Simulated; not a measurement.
Program: an electronic-structure code.

Input:

```yaml
crystal:
  periodic: [false, false, false]
  atoms:
    - { symbol: B, position_ang: [-1.922412, -0.033951, -0.294488] }
    - { symbol: H, position_ang: [-2.124793, -0.610357, 0.748731] }
    - { symbol: Cl, position_ang: [-1.550788, -0.951701, -1.736261] }
    - { symbol: Cl, position_ang: [-2.023885, 1.712613, -0.356916] }
    - { symbol: H, position_ang: [0.738956, -0.368748, 1.024875] }
    - { symbol: C, position_ang: [1.524889, -0.023331, 0.326133] }
    - { symbol: H, position_ang: [2.394512, 0.335962, 0.909009] }
    - { symbol: H, position_ang: [1.832644, -0.863207, -0.325566] }
    - { symbol: H, position_ang: [1.130977, 0.80272, -0.295615] }
basis:
  gaussian: { orbitals: def2-SVP }
hamiltonian:
  xc: pbe
  dispersion: d4
neb:
  order_check: false
  images: 7
  f_tol: 0.03
  max_iterations: 8
  final_atoms:
    - { symbol: B, position_ang: [-0.48047667, 0.48487506, -0.67796087] }
    - { symbol: H, position_ang: [-1.21321806, -1.55419046, 1.49196135] }
    - { symbol: Cl, position_ang: [-1.37294689, -0.77188323, -1.54321361] }
    - { symbol: Cl, position_ang: [-1.35203403, 1.96508205, -0.2693652] }
    - { symbol: H, position_ang: [-0.89970944, -1.32657612, 2.15582465] }
    - { symbol: C, position_ang: [1.03348375, 0.31531283, -0.33155958] }
    - { symbol: H, position_ang: [1.31371249, 0.84311595, 0.60104685] }
    - { symbol: H, position_ang: [1.3474762, -0.74439716, -0.27739533] }
    - { symbol: H, position_ang: [1.62381266, 0.78866107, -1.14943626] }
  initial_path:
    images:
      - { positions_ang: [[-1.922412, -0.033951, -0.294488], [-2.124793, -0.610357, 0.748731], [-1.550788, -0.951701, -1.736261], [-2.023885, 1.712613, -0.356916], [0.738956, -0.368748, 1.024875], [1.524889, -0.023331, 0.326133], [2.394512, 0.335962, 0.909009], [1.832644, -0.863207, -0.325566], [1.130977, 0.80272, -0.295615]] }
      - { positions_ang: [[-1.65915859, -0.00631215, -0.28316725], [-1.85885258, -0.64539704, 0.81281091], [-1.49584148, -0.94163521, -1.71594016], [-1.91365255, 1.70620611, -0.26193759], [0.5121587, -0.39332243, 0.94232313], [1.3835356, -0.0011989, 0.25541774], [2.11521368, 0.38684991, 0.92443942], [1.72745228, -0.87696335, -0.261749], [1.18924494, 0.77177306, -0.41229519]] }
      - { positions_ang: [[-1.39590518, 0.0213267, -0.2718465], [-1.59291215, -0.68043707, 0.87689082], [-1.44089495, -0.93156943, -1.69561932], [-1.8034201, 1.69979923, -0.16695918], [0.28536141, -0.41789685, 0.85977126], [1.24218219, 0.0209332, 0.18470248], [1.83591536, 0.43773781, 0.93986983], [1.62226055, -0.8907197, -0.19793201], [1.24751287, 0.74082612, -0.52897538]] }
      - { positions_ang: [[-1.13265177, 0.04896556, -0.26052574], [-1.32697173, -0.71547711, 0.94097072], [-1.38594843, -0.92150364, -1.67529848], [-1.69318765, 1.69339234, -0.07198077], [0.05856411, -0.44247128, 0.77721939], [1.10082879, 0.04306529, 0.11398722], [1.55661704, 0.48862572, 0.95530025], [1.51706883, -0.90447605, -0.13411501], [1.30578081, 0.70987918, -0.64565558]] }
      - { positions_ang: [[-0.86939837, 0.07660441, -0.24920499], [-1.0610313, -0.75051714, 1.00505063], [-1.3310019, -0.91143785, -1.65497765], [-1.5829552, 1.68698545, 0.02299764], [-0.16823318, -0.46704571, 0.69466752], [0.95947539, 0.06519739, 0.04327195], [1.27731872, 0.53951362, 0.97073067], [1.4118771, -0.9182324, -0.07029801], [1.36404875, 0.67893223, -0.76233577]] }
      - { positions_ang: [[-0.77216794, 0.17867207, -0.35639396], [-1.09907799, -0.95143547, 1.12677831], [-1.34148815, -0.8765492, -1.62703664], [-1.52522491, 1.7565096, -0.05009307], [-0.35110225, -0.68192831, 1.0599568], [0.97797748, 0.12772625, -0.05043593], [1.28641716, 0.6154142, 0.87830971], [1.39577687, -0.87477359, -0.12207234], [1.42898973, 0.70636444, -0.85911089]] }
      - { positions_ang: [[-0.67493752, 0.28073973, -0.46358293], [-1.13712468, -1.1523538, 1.24850599], [-1.35197439, -0.84166054, -1.59909563], [-1.46749462, 1.82603375, -0.12318378], [-0.53397131, -0.89681092, 1.42524609], [0.99647957, 0.19025511, -0.14414381], [1.2955156, 0.69131478, 0.78588876], [1.37967665, -0.83131478, -0.17384667], [1.4939307, 0.73379665, -0.95588601]] }
      - { positions_ang: [[-0.57770709, 0.3828074, -0.5707719], [-1.17517137, -1.35327213, 1.37023367], [-1.36246064, -0.80677188, -1.57115462], [-1.40976432, 1.8955579, -0.19627449], [-0.71684038, -1.11169352, 1.79053537], [1.01498166, 0.25278397, -0.23785169], [1.30461405, 0.76721537, 0.69346781], [1.36357642, -0.78785597, -0.225621], [1.55887168, 0.76122886, -1.05266114]] }
      - { positions_ang: [[-0.48047667, 0.48487506, -0.67796087], [-1.21321806, -1.55419046, 1.49196135], [-1.37294689, -0.77188323, -1.54321361], [-1.35203403, 1.96508205, -0.2693652], [-0.89970944, -1.32657612, 2.15582465], [1.03348375, 0.31531283, -0.33155958], [1.31371249, 0.84311595, 0.60104685], [1.3474762, -0.74439716, -0.27739533], [1.62381266, 0.78866107, -1.14943626]] }
  spring: -5.0
```

Command:

```bash
$ dft run input.yaml --threads 2 --pin off --max-ram 3072MiB --backend cpu --events-out ev --progress --plain --runs-dir out
```

Q: What happens when this is run?

A: The input was rejected before any iteration.

```
Error: invalid value for `neb.spring`: must be finite and > 0; got -5 eV/Å²
```

Cost: the PBE-D4/def2-SVP path search behind this (9 atoms in its input) lasted 0.03 s of wall time on 2 threads of Arm Neoverse V1. The host was shared with other jobs. The program was a development build.
